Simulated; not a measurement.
Reactions of ClH₈N₃Si₂ (`N[SiH2]N[SiH](N)Cl`).

Isolated molecules relaxed with PBE0-D4/def2-TZVP; ΔE leaves out vibrations. CCSD(T)/CBS is the MP2 limit (def2-TZVPP, def2-QZVPP) plus CCSD(T) − MP2 in def2-TZVPP, frozen cores. This one scheme is used for every species, atoms too. Functionals use def2-TZVPP. Open shells (•) are unrestricted, without spin–orbit coupling. Spin–orbit coupling would lower the free atoms: a little for Cl, Si. For Br, Ge outer-core shells are correlated without core-valence functions, so the limit isn't a true one: a few kJ/mol of doubt a bond, and 10 to 20 or more in all where bonds break to atoms. Scalar relativity is left out up to krypton. Each species was taken in one conformer, which may not be the lowest.

```csv
reaction,CCSD(T)/CBS(def2) (kJ/mol)
`N[SiH2]N[SiH](N)Cl` + `N[Si@H](F)S[Si@@H](N)O` → `N[Si@H](F)S[Si@@H](N)Cl` + `N[SiH2]N[SiH](N)O`,8
`N[SiH2]N[SiH](N)Cl` + `N[SiH](O)F` → `N[SiH2]O[SiH](N)F` + `N[SiH](N)Cl`,-52
`N[SiH2]N[SiH](N)Cl` + H–F → `N[SiH2]N[SiH](N)F` + HCl,?
`N[SiH2]N[SiH](N)Cl` → Cl• + 8 H• + 3 N• + 2 Si•,4871
`N[SiH2]N[SiH](N)Cl` + H₂O → `N[SiH2]N[SiH](N)O` + HCl,?
`N[SiH2]N[SiH](N)Cl` + `N[SiH2][O][GeH2][NH2]` → `N[SiH2]O[SiH](N)Cl` + `N[SiH2][NH][GeH2][NH2]`,-16
`N[SiH2]N[SiH](N)Cl` + `C=N` → `C=N[SiH](N)Cl` + `N[SiH2]N`,33
`N[SiH2]N[SiH](N)Cl` → `[NH][SiH](N)Cl`• + `N[SiH2]`•,513
`N[SiH2]N[SiH](N)Cl` + `N[Si](O)(O)O` → `N[SiH2]O[Si](N)(O)O` + `N[SiH](N)Cl`,-54
`N[SiH2]N[SiH](N)Cl` + `Cl[SiH2]Br` → `N[SiH](Cl)Br` + `N[SiH2]N[SiH2]Cl`,?
```

**Question.** Fill in the missing values. (An estimate is asked.)

**Answer.** Computed: `N[SiH2]N[SiH](N)Cl` + H–F → `N[SiH2]N[SiH](N)F` + HCl: -43.0 kJ/mol; `N[SiH2]N[SiH](N)Cl` + H₂O → `N[SiH2]N[SiH](N)O` + HCl: -2.3 kJ/mol; `N[SiH2]N[SiH](N)Cl` + `Cl[SiH2]Br` → `N[SiH](Cl)Br` + `N[SiH2]N[SiH2]Cl`: +5.7 kJ/mol.

Largest T1 diagnostic: 0.015, for `N[SiH2]`•.

Wall times of runs on species here (2 to 15 atoms): PBE0-D4/def2-TZVPP single point (24 runs), 0.15 to 12 s each on 2 to 4 threads, plus one NVIDIA H100 GPU for 10 of the runs; PBE0-D4/def2-TZVP vibrational analysis (13 runs), 0.8 s to 2.4 min each on 2 to 4 threads. They ran on various AMD EPYC and Arm Neoverse processors (where recorded). Some hosts and some GPUs were shared, and the program was a development build.
